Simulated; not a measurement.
Reactions of `[CH3][Ga]([OH])[CH2]Cl`.

Computed with an electronic-structure code on PBE0-D4/def2-TZVP structures; ΔE is electronic, products minus reactants. CCSD(T)/CBS is the MP2 limit (def2-TZVPP, def2-QZVPP) plus CCSD(T) − MP2 in def2-TZVPP, frozen cores. This one scheme is used for every species, atoms too. Open shells (•) are unrestricted, without spin–orbit coupling. Spin–orbit coupling would lower the free atoms: a little for C, Cl, O; clearly for Ga. For Ga outer-core shells are correlated without core-valence functions, so the limit isn't a true one: a few kJ/mol of doubt a bond, and 10 to 20 or more in all where bonds break to atoms. Scalar relativity is left out up to krypton. One conformer a species, not always the lowest.

(1) Order these by ΔE at CCSD(T)/CBS, lowest first. (Estimate.)
A. `[CH3][Ga]([OH])[CH2]Cl` + H₂ → `[CH3][Ga]([CH3])[OH]` + HCl
B. `[CH3][Ga]([OH])[CH2]Cl` → 2 C• + Cl• + Ga• + 6 H• + O•
C. `[CH3][Ga]([OH])[CH2]Cl` + NH₃ → `[CH3][Ga]([NH2])[OH]` + `CCl`
D. `[CH3][Ga]([OH])[CH2]Cl` + H₂O → `[CH3][Ga]([OH])[OH]` + `CCl`
E. `[CH3][Ga]([OH])[CH2]Cl` + CH₄ → `[CH3][Ga]([CH3])[OH]` + `CCl`

Largest T1 diagnostic: 0.014, for `[CH3][Ga]([OH])[OH]`.

Results:

(1) A (-0.98 eV), D (-0.79 eV), C (-0.58 eV), E (-0.01 eV), B (+39.87 eV).

Wall-clock times of runs on species here (2 to 11 atoms): PBE0-D4/def2-TZVPP single point (10 runs), 0.05 to 4.7 s each on 2 to 4 threads; MP2/def2-QZVPP single point (4 runs), 14 to 33 s each on 4 threads. They ran on various AMD EPYC, Arm Neoverse and Intel Xeon processors (where recorded). Some hosts were shared, so the times are rough. The program was a development build.
